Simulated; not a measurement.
Values are calculated unless marked as measured or tabulated.
Problem. The mean radii <r> (bohr) of the occupied orbitals of an atom or ion are listed with their occupations. Level of theory: non-relativistic Kohn-Sham, LDA (Slater exchange, Perdew-Wang correlation), spin-unpolarised, spherical densities, point nucleus (a radial shooting solver on a logarithmic mesh with Libxc functionals).

orbital  occ.      <r>
1s          2  0.01760
2s          2  0.07385
2p          6  0.06232
3s          2   0.1849
3p          6   0.1756
3d         10   0.1526
4s          2   0.3990
4p          6   0.3996
4d         10   0.3988
4f         14   0.3921
5s          2   0.8016
5p          6   0.8291

Name the element and its charge.

Solution. Z = 86, radon, charge +18: Rn18+ in [Xe] 4f14. The 1s radius gives Z: for a bare nucleus <r> = 1.5/Z, 0.01744 bohr for Z = 86, and screening makes it slightly larger (0.01760 here). The occupations add up to 68, and the charge is Z minus that.

The calculation behind this needed 0.09 s on one thread (processor not recorded).
